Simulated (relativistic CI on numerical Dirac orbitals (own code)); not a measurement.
Cn LXVIII: q coefficients and field-shift factors

Method of calculation: Dirac-Coulomb-Breit CI, orbitals from a KLI potential per configuration, derivatives by finite differences, unscaled Slater integrals, QED left out (own radial code, finite nucleus).

Configurations in the expansion (outside the closed core [Ar] 3d10): 4s2.4p6.4d9, 4s2.4p6.4d8.4f, 4s2.4p5.4d10, 4s2.4p5.4d9.4f, 4s.4p6.4d10, 4s.4p6.4d9.4f, 4s2.4p6.4d8.5s, 4s2.4p4.4d10.4f. Levels of other configurations are missing.

With x = (α/α₀)² − 1 an excitation energy changes as ω = ω₀ + qx; K = 2q/ω₀ is the relative enhancement. Terms are leading LS components, so labels can repeat. The field-shift factor is F = δν/δ⟨r²⟩ for the transition from the lowest level.

Lowest level 4s2.4p6.4d9 2D_5/2.

| Level | ω₀ (cm⁻¹) | q (cm⁻¹) | K | F (GHz/fm²) |
| --- | --- | --- | --- | --- |
| 4s2.4p6.4d9 2D_3/2 | 1219967 | 1.281e+06 | 2.1 | 361 |
| 4s2.4p6.4d8.4f 2F°_5/2 | 3027785 | 25350 | 0.0167 | 542 |
| 4s2.4p6.4d8.4f 4P°_3/2 | 3053663 | 31840 | 0.0209 | 545 |
| 4s2.4p6.4d8.4f 4F°_7/2 | 3063261 | 31800 | 0.0208 | 546 |
| 4s2.4p6.4d8.4f 2I°_13/2 | 3085208 | 13020 | 0.00844 | 546 |
| 4s2.4p6.4d8.4f 4G°_9/2 | 3103840 | 22000 | 0.0142 | 548 |
| 4s2.4p6.4d8.4f 2F°_5/2 | 3111454 | 34010 | 0.0219 | 546 |
| 4s2.4p6.4d8.4f 4H°_11/2 | 3124134 | 19930 | 0.0128 | 548 |
| 4s2.4p6.4d8.4f 2G°_7/2 | 3156087 | 27030 | 0.0171 | 542 |
| 4s2.4p6.4d8.4f 2D°_3/2 | 3164908 | 29330 | 0.0185 | 550 |
| 4s2.4p6.4d8.4f 2H°_9/2 | 3191275 | 23380 | 0.0147 | 550 |
| 4s2.4p6.4d8.4f 2P°_1/2 | 3198622 | 24450 | 0.0153 | 550 |
| 4s2.4p6.4d8.4f 2F°_5/2 | 3296096 | 33790 | 0.0205 | 560 |
| 4s2.4p6.4d8.4f 4I°_15/2 | 3436909 | 370700 | 0.216 | 676 |
| 4s2.4p6.4d8.4f 2P°_1/2 | 3445521 | 381300 | 0.221 | 676 |
| 4s2.4p6.4d8.4f 2G°_9/2 | 3449838 | 378300 | 0.219 | 675 |
| 4s2.4p6.4d8.4f 4H°_13/2 | 3472420 | 375600 | 0.216 | 676 |
| 4s2.4p6.4d8.4f 2F°_7/2 | 3500749 | 381800 | 0.218 | 672 |
| 4s2.4p6.4d8.4f 2H°_11/2 | 3503472 | 375800 | 0.215 | 679 |
| 4s2.4p6.4d8.4f 2P°_3/2 | 3543100 | 481000 | 0.272 | 688 |
| 4s2.4p6.4d8.4f 2G°_9/2 | 3562434 | 380700 | 0.214 | 677 |
| 4s2.4p6.4d8.4f 2D°_5/2 | 3591467 | 381400 | 0.212 | 681 |
| 4s2.4p6.4d8.4f 4G°_11/2 | 3596093 | 380000 | 0.211 | 686 |

At this charge energies of transitions that change n are usually good to better than 1 %, and those within a shell (Δn = 0) to a few per cent.
